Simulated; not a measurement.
Program: an electronic-structure code. Geometries: PBE0-D4/def2-TZVP. ΔE: electronic, gas phase. CBS: MP2 limit from def2 TZ/QZ plus the TZ coupled-cluster correction, frozen cores. DFT in def2-TZVPP. B3LYP here is the variant with VWN-RPA as its local correlation; programs differ in this. HSE06 is defined as in plane-wave codes. For Ga outer-core shells are correlated without core-valence functions, which leaves a few kJ/mol of doubt a bond. Scalar relativity is left out up to krypton. Each species was taken in one conformer, which may not be the lowest.

Consider the substitution at a C–N bond: `C[N](C)[Ga]([Cl])[Cl]` + `[CH2]1[NH][AlH]1` → `C[N]1[CH2][AlH]1` + `C[NH][Ga]([Cl])[Cl]`.

```
             level  ΔE (kJ/mol)  difference from CCSD(T)/CBS
       LDA (SPW92)         -6.8                         -1.5
            PBE-D4         -9.2                         -3.9
         revPBE-D4         -8.3                         -3.0
           BLYP-D4         -8.6                         -3.3
         r2SCAN-D4         -8.6                         -3.3
            B97M-V         -8.5                         -3.2
           PBE0-D4         -8.9                         -3.6
          B3LYP-D4         -8.6                         -3.3
        r2SCANh-D4         -8.6                         -3.3
        r2SCAN0-D4         -8.5                         -3.2
          HSE06-D4         -9.1                         -3.8
          BHLYP-D4         -8.3                         -3.0
           ωB97X-V         -7.4                         -2.1
           ωB97M-V         -7.0                         -1.7
            B2PLYP        -10.0                         -4.7
               PBE        -11.8                         -6.5
            revPBE        -14.5                         -9.2
              BLYP        -13.9                         -8.6
            r2SCAN         -9.4                         -4.1
              PBE0        -11.2                         -5.9
             B3LYP        -12.7                         -7.4
           r2SCANh         -9.5                         -4.2
           r2SCAN0         -9.5                         -4.2
             HSE06        -11.3                         -6.0
             BHLYP        -11.7                         -6.4
         CAM-B3LYP        -10.7                         -5.4
           LC-ωPBE         -9.6                         -4.3
RPA@PBE/def2-TZVPP         -4.6                          0.7
       HF/def2-SVP        -13.5                         -8.2
      MP2/def2-SVP         -7.7                         -2.4
  CCSD(T)/def2-SVP         -7.1                         -1.8
     HF/def2-TZVPP        -13.9                         -8.6
    MP2/def2-TZVPP         -6.0                         -0.7
SCS-MP2/def2-TZVPP         -7.3                         -2.0
   CCSD/def2-TZVPP         -6.7                         -1.4
     HF/def2-QZVPP        -13.6                         -8.3
    MP2/def2-QZVPP         -5.6                         -0.3
      HF/CBS(def2)        -13.5                         -8.2
     MP2/CBS(def2)         -5.5                         -0.2
    CCSD/CBS(def2)         -6.2                         -0.9
       CCSD(T)/CBS         -5.3                            0
```

Largest T1 diagnostic among the species: 0.015.

The D4 term adds +4.1 kJ/mol with B3LYP and +2.3 kJ/mol with PBE0; it sums over pairs of atoms, weighted by their polarisabilities, and B3LYP, whose exchange is more repulsive, gets the larger term. Leaving LDA and LC-ωPBE aside and taking each functional with its dispersion term where it has one, the values spread over 3.0 kJ/mol, from B2PLYP to ωB97M-V. LDA lies +5.0 kJ/mol from PBE without D4.

CCSD(T)/CBS has its own doubt, a few kJ/mol and more with outer-core shells, so smaller differences from it don't rank the levels.

Wall times of runs on species here (7 to 12 atoms): revPBE-D4/def2-TZVPP single point (4 runs), 1.1 to 2.5 s each; LC-wPBE/def2-TZVPP single point (4 runs), 1.4 to 2.8 s each; B3LYP-D4/def2-TZVPP single point (4 runs), 1.9 to 5.5 s each; CCSD(T)/def2-SVP single point (4 runs), 0.65 to 7 s each; MP2/def2-QZVPP single point (4 runs), 7.5 to 21 s each; PBE0-D4/def2-TZVP vibrational analysis (4 runs), 42 s to 2.5 min each. They ran on 2 to 4 threads of AMD EPYC 9R45 or Arm Neoverse V2. The hosts were shared, and the program was a development build.
